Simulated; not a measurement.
Program: an electronic-structure code.

Input:

```yaml
crystal:
  periodic: [false, false, false]
  atoms:
    - { symbol: Zr, position_ang: [0.372422, -0.077304, 0.219802] }
    - { symbol: Cl, position_ang: [1.165058, 1.206261, 2.103981] }
    - { symbol: F, position_ang: [1.628233, 0.44685, -1.110852] }
    - { symbol: O, position_ang: [-1.367856, 0.588659, -0.094142] }
    - { symbol: H, position_ang: [-2.209955, 0.978203, -0.254999] }
    - { symbol: F, position_ang: [0.083096, -1.94195, -0.831524] }
    - { symbol: O, position_ang: [0.529478, -1.822202, 1.47622] }
    - { symbol: Al, position_ang: [0.216579, -3.293507, 0.373704] }
    - { symbol: H, position_ang: [1.528494, -4.130061, 0.137741] }
    - { symbol: H, position_ang: [-1.199035, -3.929706, 0.63974] }
    - { symbol: H, position_ang: [0.751684, -1.809942, 2.39703] }
basis:
  gaussian: { orbitals: def2-SVP }
hamiltonian:
  xc: hf
neb:
  order_check: false
  images: 5
  f_tol: 0.05
  max_iterations: 8
  initial_path: linear
  final_atoms:
    - { symbol: Zr, position_ang: [0.16424245, -0.39078251, -0.84410012] }
    - { symbol: Cl, position_ang: [1.00241767, -0.02203506, 2.80201922] }
    - { symbol: F, position_ang: [1.80235466, 0.594844, -0.62639721] }
    - { symbol: O, position_ang: [-1.3678473, 0.57046147, -0.19736536] }
    - { symbol: H, position_ang: [-2.09406628, 1.08411021, 0.10601391] }
    - { symbol: F, position_ang: [-0.06628507, -0.65961456, -2.73162348] }
    - { symbol: O, position_ang: [0.30549114, -2.14238986, -0.03064674] }
    - { symbol: Al, position_ang: [0.50910105, -3.5928919, 0.8362244] }
    - { symbol: H, position_ang: [1.21013341, -4.82290746, 0.15335137] }
    - { symbol: H, position_ang: [-0.04510202, -3.64485129, 2.31360725] }
```

Command:

```bash
$ dft run input.yaml --threads 4 --pin off --max-ram 5120MiB --backend cpu --events-out ev --progress --plain --runs-dir out
```

Q: What does the program answer?

A: The program refused the input.

```
Error: invalid value for `neb.final_atoms`: lists 10 atoms but crystal.atoms has 11 — the final endpoint must contain the same atoms in the same order
```

Time and hardware: a run of the calculation behind this (11 atoms in its input) lasted 0.03 s of wall time on 4 threads of Intel Xeon Platinum 8259CL (Skylake/Cascade Lake). The host was shared with other jobs. The program was a development build.
